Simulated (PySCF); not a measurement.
Start geometry of `CC#[N]->[Au][N]=C=S` from GFN2-xTB (Å):
```
atom  x, y, z in Å
Au1    0.060   -0.078   -1.397
N2    -0.021   -0.018    0.427
C3    -0.063   -0.006    1.557
C4     0.097    0.010    2.997
H5     0.882    0.489    3.343
H6    -0.023   -1.009    3.369
H7    -0.859    0.519    3.375
N8     0.053    0.021   -3.287
C9     0.000    0.014   -4.392
S10   -0.002   -0.018   -5.988
```

Q: What comes out of this run: PySCF 2.14.0, PBE0-D3(BJ)/def2-SVP geometry optimisation, gas phase, def2 core potentials past Kr?

A: 
```
atom  x, y, z in Å
Au1    0.0415    0.0138   -1.4676
N2     0.0357    0.0081    0.4947
C3     0.0229    0.0015    1.6475
C4     0.0043   -0.0077    3.0928
H5     0.9058    0.4880    3.4823
H6    -0.0229   -1.0443    3.4592
H7    -0.8854    0.5261    3.4576
N8     0.0435    0.0173   -3.3991
C9     0.0097   -0.0186   -4.5836
S10   -0.0306   -0.0610   -6.1795
```

The energy falls by 108.5 kJ/mol over 7 energy and gradient evaluations, the largest force component goes from 0.2095 to 2.7e-04 Eh/bohr, and the atoms move by 0.135 Å rms after alignment. The bond that changes most is Au1–N2 (ends: gold bonded to 2 N; nitrogen bonded to Au and C), which lengthens by 0.136 Å. Bonds longer at the end by more than 0.005 Å: 6 of 9; shorter: 1. Among the angles that change most is N2–C3–C4, from 171.6° to 179.9°. Rotational constants go from 132586, 400.3, 400.1 to 146251, 373.8, 373.8 MHz. The orientation of the end geometry is arbitrary; only internal coordinates are fixed.

The run used 135 basis functions and 54 SCF cycles in all.

PBE0-D3(BJ)/def2-SVP frequencies: not computed here.

Time and hardware: a run of the PBE0-D3(BJ)/def2-SVP geometry optimisation behind this (10 atoms in its input) took 57 s of wall time on one thread of Arm Neoverse V2, with a peak memory of 0.51 GiB. The host was shared with other jobs, which can slow a run.
